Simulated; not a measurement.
Results of a calculation; reference values are marked as such.
The nuclear charge of the einsteinium ion Es2+ is varied continuously with 97 electrons held in [Rn] 5f11. Level of theory: scalar-relativistic Kohn-Sham, PBE, spin-polarised, spherical densities, finite nucleus; open shells are filled with parallel spins first (spin-orbit coupling, left out, can overturn this in heavy ions); Fermi nuclear charge, rms radius 5.85 fm (estimated from 0.836 A^(1/3) + 0.57 fm) (a radial shooting solver on a logarithmic mesh with Libxc functionals). By the Hellmann-Feynman theorem dE/dZ = E(electron-nucleus)/Z, the electronic potential at the nucleus (averaged over a nucleus of fixed radius). The scalar-relativistic energy here is not variational (the density holds large components alone), so the two differ by a part that grows with Z.

| Z | E (hartree) | E(electron-nucleus)/Z (hartree) | HOMO | e(HOMO) (eV) | <r> HOMO (bohr) |
|---|---|---|---|---|---|
| 98.5 | -33351.2456 | -868.092 | 5f | -11.188 | 1.214 |
| 98.75 | -33572.0469 | -872.019 | 5f | -14.553 | 1.182 |
| 99 | -33793.8667 | -875.957 | 5f | -18.105 | 1.154 |
| 99.25 | -34016.7084 | -879.907 | 5f | -21.825 | 1.129 |
| 99.5 | -34240.5755 | -883.870 | 5f | -25.699 | 1.107 |
| 99.75 | -34465.4714 | -887.846 | 5f | -29.718 | 1.086 |
| 100 | -34691.3999 | -891.836 | 5f | -33.874 | 1.067 |

The central difference of E at Z = 99 is -889.323 hartree, to compare with the third column; the second derivative is -16.3 hartree.

Timing: 7 timed runs behind this took 0.34 to 0.38 s of wall time each (median 0.36 s), on one thread (processor not recorded).
